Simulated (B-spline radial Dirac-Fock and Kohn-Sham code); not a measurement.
# Auger decay of the 2s hole in Fr²⁺

System: francium as Fr²⁺ in the configuration [Xe] 4f14 5d10 6s2 6p5.

These are calculated numbers from a radial B-spline solver; the model is one-electron (LDA, Dirac) transition rates at Dirac-Fock energies. Kinetic energies are configuration averages from the vacuum level; the two-hole energies are estimated from single-hole states.

```tsv
transition	kinetic energy (eV)	width (meV)	share (%)
L1-L3M4	331.5	3440	25.7
L1-L2N6	417.3	203	1.5
L1-L2N7	425.2	270	2.0
L1-L3M5	476.5	4320	32.3
L1-L3N1	2383.6	252	1.9
L1-L3N2	2529.2	102	0.8
L1-L3N3	2703.0	132	1.0
L1-L3N4	2939.7	475	3.5
L1-L3N5	2973.4	570	4.3
L1-L3N6	3292.0	350	2.6
L1-L3N7	3300.1	427	3.2
L1-M1M2	9565.2	153	1.1
L1-M1M3	10229.1	234	1.7
L1-M1M4	10744.7	177	1.3
L1-M1M5	10881.5	219	1.6
L1-M4M5	12393.5	304	2.3
```

Coster-Kronig rates are the weakest part of this model and often come out 1.5 to 2.5 times too large. The listed channels hold 87 % of the non-radiative rate. Summed by principal shells, of 13.4 eV in all: LLM 58.0 %, LLN 22.1 %, LMM 10.3 %, LMN 4.3 %, LLO 3.5 %, LMO 0.8 %.
